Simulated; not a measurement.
Results of a calculation; reference values are marked as such.
The thorium ion Th2+, configuration [Hg] 5f1 6p5.75 6d1.25 (fractional occupations, a model configuration). Code: a radial shooting solver on a logarithmic mesh with Libxc functionals. Model: Dirac Kohn-Sham, PW91, spin-unpolarised, spherical densities, finite nucleus; open shells fill j = l - 1/2 first; Fermi nuclear charge, rms radius 5.7848 fm.

Normalised radial functions P(r) = r R(r) (large component), r in bohr:

```
   r/bohr * 6d3/2 (the largest magnitude, 0.673, reaches the edge; | marks zero)
 0.002616                             *
 0.003574                             *
 0.004883                             *
  0.00667                             *
  0.00904                             *
  0.01235                             *
  0.01687                             *
  0.02287                             |*
  0.03124                             | *
  0.04268                             |  *
  0.05784                             |   *
  0.07902                             |     *
    0.108                             |    *
   0.1475                             |*
   0.1999                        *    |
   0.2731                     *       |
    0.373                         *   |
   0.5056                             |     *
   0.6907                             |            *
   0.9436                             |      *
    1.279                      *      |
    1.747       *                     |
    2.387  *                          |
    3.261       *                     |
    4.419                 *           |
    6.037                         *   |
    8.248                            *|
```

6d3/2: eigenvalue -14.270 eV, 3 radial nodes at r = 0.157, 0.424, 1.11 bohr, <r> = 2.81 bohr, 90 % of the charge inside 4.19 bohr.

The calculation behind this took 0.27 s on one thread (processor not recorded).
